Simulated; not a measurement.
W(CMe)(NH2)3 (C₂H₉N₃W). Charge 0, multiplicity 1. Geometry r2SCAN-D4/def2-SVP, basis def2-TZVP.

| run | HOMO (eV) | LUMO (eV) |
| --- | --- | --- |
| A | -6.00 | -0.03 |
| B | -5.04 | -0.48 |
| C | -4.99 | -0.99 |
| D | -7.28 | 0.73 |
| E | -4.85 | -0.75 |
| F | -8.29 | 1.72 |

In the def2 sets W takes a core potential; there is no spin–orbit coupling.

Task: The runs used CAM-B3LYP, LDA (SPW92), PBE, PBE0, r2SCAN, ωB97X-V. Estimate which is which.

Result: A PBE0 (25 % exact exchange); B r2SCAN (0 % exact exchange); C LDA (SPW92) (0 % exact exchange); D CAM-B3LYP (range-separated); E PBE (0 % exact exchange); F ωB97X-V (range-separated). Exact exchange lowers occupied and raises empty levels; among semilocal functionals meta-GGAs tend to open the gap a little, and such runs are hard to tell apart. The gap grows from 4.00 eV (LDA (SPW92)) to 10.01 eV (ωB97X-V). The restricted singlet is unstable towards broken spin symmetry in Hartree–Fock (as tested in another run); at PBE0-D4/def2-TZVP, r2SCAN-D4/def2-TZVP, LDA (SPW92)/def2-TZVP, CAM-B3LYP-D4/def2-TZVP and others this wasn't settled.

Cost: 6 timed runs behind this (inputs of 15 atoms) took 2.1 to 14 s of wall time each (median 6 s), on 2 threads of AMD EPYC 7R13. Of these: PBE0-D4/def2-TZVP single point, 5.5 s; wB97X-V/def2-TZVP single point, 14 s. This isn't a like-for-like benchmark. The hosts were shared, and the program was a development build.
